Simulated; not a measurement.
Values are calculated unless marked as measured or tabulated.
All-electron atom: Ts I in [Rn] 5f14 6d10 7s2 7p5 (a chosen configuration; the ground configuration is not known).

Code: a radial shooting solver on a logarithmic mesh with Libxc functionals. Model: scalar-relativistic Kohn-Sham, LDA (Slater exchange, Perdew-Wang correlation), spin-polarised, spherical densities, finite nucleus; open shells are filled with parallel spins first (spin-orbit coupling, left out, can overturn this in heavy ions); Fermi nuclear charge, rms radius 6.13 fm (estimated from 0.836 A^(1/3) + 0.57 fm).

Energy parts (hartree):
part                        energy
total                  -52863.3887
kinetic                 73019.2325
electron-nucleus      -143628.5357
Hartree                 18464.5331
exchange-correlation     -718.6185

Orbitals (lengths in bohr, moments of r in powers of bohr; r(90%) holds 90 % of the orbital's charge):
orbital  occ.  eigenvalue (hartree)   <1/r>  r(90%)
1s up       1             -7978.905   211.5  0.0173
1s down     1             -7978.905   211.5  0.0173
2s up       1             -1662.531   49.85  0.0601
2s down     1             -1662.531   49.85  0.0601
2p up       3             -1205.968   33.37  0.0647
2p down     3             -1205.967   33.37  0.0647
3s up       1             -450.8613   17.49   0.147
3s down     1             -450.8611   17.49   0.147
3p up       3             -329.8608   13.09   0.166
3p down     3             -329.8605   13.09   0.166
3d up       5             -263.2030   11.66   0.159
3d down     5             -263.2028   11.66   0.159
4s up       1             -132.1126   7.608   0.303
4s down     1             -132.1123   7.608   0.303
4p up       3             -93.04296   5.982   0.348
4p down     3             -93.04263   5.982   0.348
4d up       5             -67.75793   5.320   0.367
4d down     5             -67.75759   5.320   0.367
4f up       7             -45.16995   4.944   0.358
4f down     7             -45.16962   4.944   0.358
5s up       1             -36.20108   3.627   0.582
5s down     1             -36.20052   3.627   0.582
5p up       3             -22.99748   2.894   0.686
5p down     3             -22.99689   2.894   0.686
5d up       5             -13.61160   2.478   0.781
5d down     5             -13.61088   2.478   0.781
5f up       7              -5.15423   2.067   0.931
5f down     7              -5.15332   2.067   0.931
6s up       1              -7.59094   1.696    1.15
6s down     1              -7.58953   1.696    1.15
6p up       3              -3.79852   1.300    1.45
6p down     3              -3.79684   1.300    1.45
6d up       5              -1.15409  0.9615    1.97
6d down     5              -1.14954  0.9634    1.97
7s up       1              -0.91756  0.6925    2.67
7s down     1              -0.90578  0.6951    2.67
7p up       3              -0.24125  0.4441    4.21
7p down     2              -0.22540  0.4423    4.26

The highest occupied level is 7p down at -6.133 eV. The electron density at the nucleus is 6.484e+07 e/bohr^3 (large components only). The density falls to 0.001 e/bohr^3 at r = 4.85 bohr. Spin moment in Bohr magnetons: 1. The spin density at the nucleus is -49.64 e/bohr^3 (1s -2.23, 2s 0.91, 3s 0.48, 4s 0.02, 5s 0.05, 6s -0.96, 7s -47.90). Summed over all electrons, <r^2> = 97.24 bohr^2, which gives a Langevin (diamagnetic) susceptibility term of -77 x 10^-6 cm^3/mol.

Run on one thread of a shared host, so times are rough (Arm Neoverse V2): 0.34 s of CPU time, 0.34 s wall, 13 iterations on 2440 mesh points.
